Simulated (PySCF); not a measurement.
Species: C₃H₆F₂GeSi.
SMILES with atom numbers: `[F:1][CH:2]([F:3])[SiH2:4][C:5]#[C:6][GeH3:7]` (hydrogens: H8 on C2; H9, H10 on Si4; H11, H12, H13 on Ge7)

Level: CAM-B3LYP/def2-SVPD in PySCF, non-relativistic, on one gas-phase PBE0-D3(BJ)/def2-SVP geometry that isn't relaxed in the solvent. The solvent is an IEF-PCM continuum (Bondi radii, 1.10 Å for H, scaled by 1.2), and excitations are vertical TDDFT with non-equilibrium linear response and a frozen core. Specific hydrogen bonds and non-electrostatic terms are outside this model. Spin–orbit coupling is left out although an atom past zinc is present.

Gas-phase singlets (H = HOMO, L = LUMO):

```json
{"state": "S1", "E (eV)": "5.563", "λ (nm)": "223", "f": "0.000", "leading configurations": "H-1→L 65%, H→L+1 23%"}
{"state": "S2", "E (eV)": "5.823", "λ (nm)": "213", "f": "0.001", "leading configurations": "H→L 42%, H-1→L+1 41%"}
{"state": "S3", "E (eV)": "5.838", "λ (nm)": "212", "f": "0.000", "leading configurations": "H→L+1 58%, H-1→L 23%"}
{"state": "S4", "E (eV)": "7.507", "λ (nm)": "165", "f": "0.080", "leading configurations": "H→L+2 62%"}
{"state": "S5", "E (eV)": "7.535", "λ (nm)": "165", "f": "0.016", "leading configurations": "H-1→L+2 78%"}
```

Q: Give the list for methanol (ε = 32.61), n² = 1.77.

A: 
```tsv
state	E (eV)	λ (nm)	f	leading configurations	change by rank (eV)
S1	5.619	221	0.000	H-1→L 66%, H→L+1 22%	+0.056
S2	5.870	211	0.001	H→L 45%, H-1→L+1 43%	+0.047
S3	5.887	211	0.000	H→L+1 62%, H-1→L 24%	+0.049
S4	7.525	165	0.569	H→L+2 36%, H→L 26%	+0.018
S5	7.571	164	0.007	H-1→L+2 87%	+0.036
```

Q: Give the list for acetonitrile (ε = 35.69), n² = 1.81.

A: 
```tsv
state	E (eV)	λ (nm)	f	leading configurations	change by rank (eV)
S1	5.619	221	0.000	H-1→L 66%, H→L+1 22%	+0.056
S2	5.870	211	0.001	H→L 45%, H-1→L+1 43%	+0.047
S3	5.887	211	0.000	H→L+1 62%, H-1→L 24%	+0.049
S4	7.523	165	0.599	H→L+2 34%, H→L 27%	+0.016
S5	7.570	164	0.007	H-1→L+2 87%	+0.035
```

Q: The ground-state energy changes by -0.155 eV from gas to acetonitrile. By how much does the total energy of gas-phase S1 change?

A: E(S1) = E(S0) + excitation energy, so it changes by -0.155 + 0.056 = -0.099 eV: it is lowered less than the ground state, which is what a blue shift means. This is the vertical state, with the slow part of the continuum still set for S0.

Q: How do the frontier levels move from gas to acetonitrile?

A: 
```csv
orbital,gas (eV),solvent (eV),change (eV),"Löwdin shares, gas","Löwdin shares, solvent"
LUMO+2,0.66,0.85,+0.19,"Ge7 52 %, C6 10 %, H13 8 %, H11 8 %","Ge7 47 %, C6 12 %, Si4 8 %, H13 7 %"
LUMO+1,0.38,0.51,+0.13,"C6 26 %, C5 26 %, Ge7 15 %, Si4 15 %","C6 27 %, C5 26 %, Si4 15 %, Ge7 14 %"
LUMO,0.25,0.37,+0.12,"C6 25 %, C5 25 %, Si4 16 %, Ge7 12 %","C6 26 %, C5 25 %, Si4 16 %, Ge7 12 %"
HOMO,-9.56,-9.50,+0.06,"C6 30 %, C5 30 %, C2 8 %, Si4 8 %","C5 30 %, C6 30 %, C2 8 %, Si4 8 %"
HOMO-1,-9.64,-9.57,+0.07,"C5 37 %, C6 36 %, Ge7 7 %, Si4 7 %","C5 36 %, C6 35 %, Ge7 8 %, Si4 7 %"
HOMO-2,-10.55,-10.50,+0.05,"C2 20 %, F1 16 %, Si4 14 %, F3 14 %","C2 20 %, F1 15 %, Si4 14 %, F3 13 %"
HOMO-3,-11.65,-11.40,+0.25,"Ge7 30 %, H11 17 %, H13 17 %, Si4 12 %","Ge7 32 %, H13 18 %, H11 18 %, Si4 9 %"
```

The HOMO–LUMO gap goes from 9.80 to 9.87 eV.

The values belong to the conformer `[F:1][CH:2]([F:3])[SiH2:4][C:5]#[C:6][GeH3:7]`: F1–C2–Si4–C5 -65°.

Timing: 3 timed runs behind this (TDDFT CAM-B3LYP/def2-SVPD; inputs of 13 atoms) took 1.8 to 2.3 min of wall time each, on one thread (processor not recorded).
